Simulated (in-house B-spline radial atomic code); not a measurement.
Orbital energies and mean radii along the 36-electron series, configuration [Ar] 3d10 4s2 4p6. The effective charge is n√(-2ε), a non-relativistic measure. Computed with a radial B-spline atomic code at the basis-set limit: non-relativistic Hartree-Fock, average of the configuration, point nuclei.

For ions that NIST doesn't list, the configuration is carried over from the isoelectronic series.

This level leaves out relativity, spin-orbit splitting included, which matters for heavy ions.

```tsv
ion	Z	energy of 3s (Eh)	mean radius of 3s (bohr)	energy of 3p (Eh)	mean radius of 3p (bohr)	energy of 2p (Eh)	mean radius of 2p (bohr)	effective charge of 3s
Mt73+	109	-423.63	0.13836	-411.04	0.13051	-1104.81	0.048435	87.324
Ds74+	110	-433.43	0.13696	-420.69	0.12916	-1128.36	0.047972	88.327
Rg75+	111	-443.33	0.13558	-430.45	0.12784	-1152.16	0.047517	89.33
Cn76+	112	-453.34	0.13424	-440.33	0.12654	-1176.21	0.047071	90.333
Fl78+	114	-473.7	0.13162	-460.41	0.12403	-1225.06	0.046203	92.34
Mc79+	115	-484.05	0.13035	-470.61	0.12281	-1249.87	0.045781	93.343
Lv80+	116	-494.5	0.1291	-480.93	0.12162	-1274.92	0.045367	94.346
Ts81+	117	-505.07	0.12788	-491.36	0.12045	-1300.22	0.04496	95.348
Og82+	118	-515.75	0.12668	-501.9	0.1193	-1325.77	0.04456	96.351
```

**Question.** How does the screening of 3s change?

**Answer.** Z less the effective charge goes from 21.68 at Z = 109 to 21.65 at Z = 118.

Timing: 9 timed runs behind this needed 0.04 to 0.12 s of wall time each (median 0.06 s), on one thread (processor not recorded).
